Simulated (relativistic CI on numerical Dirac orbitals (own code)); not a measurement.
# Energy levels of Ra11+

These numbers are calculated, not measured: Dirac-Coulomb-Breit CI, KLI orbitals optimised for each configuration, model QED (radiative potential, 1s self-energy scaled to tabulated hydrogen-like ionisation energies), unscaled Slater integrals (own radial code, finite nucleus).

CI space (outside the closed core [Kr] 4d10 4f14): 5s²5p⁶5d⁹, 5s²5p⁶5d⁸6s, 5s²5p⁶5d⁸5f, 5s²5p⁵5d¹⁰, 5s²5p⁶5d⁸6p, 5s²5p⁶5d⁸5g, 5s²5p⁶5d⁷6s6p, 5s²5p⁶5d⁷5f6s, 5s5p⁶5d¹⁰, 5s²5p⁵5d⁹5f, 5s²5p⁶5d⁸6d, 5s²5p⁶5d⁸7s, 5s²5p⁶5d⁸7p, 5s²5p⁶5d⁸6f, 5s²5p⁶5d⁷6s², 5s²5p⁶5d⁶5f6s², 5s²5p⁶5d⁶6s²6p, 5s²5p⁶5d⁶5g6s². Double excitations out of closed p, d and f shells are left out; levels of such configurations are missing from the list, as are those of other unlisted configurations, and high levels can miss mixing partners.

The lowest level is 5s²5p⁶5d⁹ ²D5/2, with 100 % of that term; Hund's rules for 5s²5p⁶5d⁹ give ²D with J = 5/2, in agreement.

| No. | Configuration | Term | J | E (eV) | % | Next component (%) |
| --- | --- | --- | --- | --- | --- | --- |
| 1 | 5s²5p⁶5d⁹ | ²D | 5/2 | 0.0000 | 100 |  |
| 2 | 5s²5p⁶5d⁹ | ²D | 3/2 | 5.9583 | 100 |  |
| 3 | 5d⁸(3F)6s | ⁴F | 9/2 | 51.7355 | 93 | 7 ²G |
| 4 | 5d⁸(3F)6s | ²F | 7/2 | 53.0557 | 52 | 39 ⁴F |
| 5 | 5d⁸(1D)6s | ²D | 5/2 | 53.8847 | 45 | 44 ⁴P |
| 6 | 5d⁸(1D)6s | ²D | 3/2 | 54.3780 | 53 | 22 ²P |
| 7 | 5d⁸(3P)6s | ⁴P | 1/2 | 57.3346 | 60 | 31 ²S |
| 8 | 5d⁸(3F)6s | ⁴F | 7/2 | 57.8469 | 60 | 38 ²F |
| 9 | 5d⁸(3F)6s | ⁴F | 5/2 | 57.8553 | 75 | 17 ²F |
| 10 | 5d⁸(3P)6s | ⁴P | 3/2 | 59.4493 | 63 | 26 ⁴F |
| 11 | 5d⁸(3P)6s | ⁴P | 5/2 | 59.6869 | 41 | 40 ²F |
| 12 | 5d⁸(3P)6s | ²P | 3/2 | 60.6052 | 55 | 27 ⁴P |
| 13 | 5d⁸(1G)6s | ²G | 9/2 | 60.9332 | 93 | 7 ⁴F |
| 14 | 5d⁸(1G)6s | ²G | 7/2 | 61.1379 | 88 | 11 ²F |
| 15 | 5d⁸(3P)6s | ²P | 1/2 | 61.3262 | 76 | 21 ⁴P |
| 16 | 5d⁸(1D)6s | ²D | 3/2 | 64.7785 | 44 | 38 ⁴F |
| 17 | 5d⁸(3F)6s | ²F | 5/2 | 65.1511 | 39 | 37 ²D |
| 18 | 5d⁸(1S)6s | ²S | 1/2 | 70.0549 | 66 | 19 ⁴P |
| 19 | 5d⁸(3F)6p | ⁴D° | 7/2 | 70.5873 | 54 | 21 ⁴F° |
| 20 | 5d⁸(3F)6p | ²G° | 9/2 | 70.9906 | 41 | 30 ⁴G° |
| 21 | 5d⁸(1D)6p | ²D° | 3/2 | 72.3303 | 32 | 28 ²P° |
| 22 | 5d⁸(1D)6p | ²F° | 5/2 | 72.5162 | 39 | 26 ²D° |
| 23 | 5d⁸(1S)6p | ²P° | 1/2 | 75.5665 | 50 | 34 ⁴D° |
| 24 | 5d⁸(3F)6p | ⁴G° | 7/2 | 76.2945 | 58 | 18 ²G° |
| 25 | 5d⁸(3F)6p | ⁴F° | 5/2 | 76.4097 | 36 | 34 ⁴D° |
| 26 | 5d⁸(3P)6p | ⁴D° | 3/2 | 77.7476 | 35 | 22 ⁴P° |
| 27 | 5d⁸(3P)6p | ⁴P° | 1/2 | 78.2531 | 59 | 28 ⁴D° |
| 28 | 5d⁸(3P)6p | ²D° | 5/2 | 78.2680 | 22 | 22 ⁴G° |
| 29 | 5d⁸(1G)6p | ²H° | 9/2 | 79.2175 | 74 | 18 ²G° |
| 30 | 5d⁸(3P)6p | ⁴D° | 3/2 | 79.3452 | 37 | 24 ²P° |

Energies count from the lowest computed level; ° marks odd parity. Percentages are summed over parent terms; the parents shown are those of the largest component, closed shells are left out there.

The mean weight of the leading LS term, summed over parents, in these 30 levels is 58 %, and that of the leading jj configuration (from the same eigenvectors) 95 %, so jj coupling describes them better and the LS labels are nominal.

At this charge transitions that keep the count of f electrons are usually good to a few per cent. Terms inside the open d or f shell come out 10 to 20 % too wide with unscaled integrals. Levels and lines within the n = 5 or 6 shells can be off by up to 10 % or somewhat more, and those that change n by about 2 %, since core polarisation is missing. Levels that differ in their count of f electrons can be misplaced by several ten thousand cm⁻¹, since the correlation energy of f electrons is missing or only estimated; rates across such gaps can be off by orders of magnitude.

LS names give the leading component of a level, which can be under half, so a name can repeat, a term be missing and a line seem to break the LS rules.

The calculation behind this took 1.8 s of wall time on one thread of Intel Xeon 6975P-C (Granite Rapids). The host was shared with other jobs, which can slow a run.
